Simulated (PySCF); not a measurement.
SiH₃Br, SMILES [SiH3]Br. Atoms are numbered in the order given.

```xyz
5

Si     0.0000     0.0000     1.4778
Br     0.0000     0.0000    -0.7576
H     -1.2130    -0.7004     1.9417
H      0.0000     1.4007     1.9417
H      1.2130    -0.7004     1.9417
```
Charge 0, spin multiplicity 1.

Coordinates come from a B3LYP-D3(BJ)/def2-TZVP optimisation.

All values below come from M06-2X/def2-TZVPD in PySCF.

Atomic charges (e):

```json
[
 {"atom": "Si1", "IAO": "0.64", "meta-Löwdin": "___"},
 {"atom": "Br2", "IAO": "-0.28", "meta-Löwdin": "___"},
 {"atom": "H3", "IAO": "-0.12", "meta-Löwdin": "___"},
 {"atom": "H4", "IAO": "-0.12", "meta-Löwdin": "___"},
 {"atom": "H5", "IAO": "-0.12", "meta-Löwdin": "___"}
]
```

Some entries are withheld; supply them. (The exact figures need the calculation; the answer reports its results.)


- Si1, meta-Löwdin: 0.55
- Br2, meta-Löwdin: -0.28
- H3, meta-Löwdin: -0.09
- H4, meta-Löwdin: -0.09
- H5, meta-Löwdin: -0.09
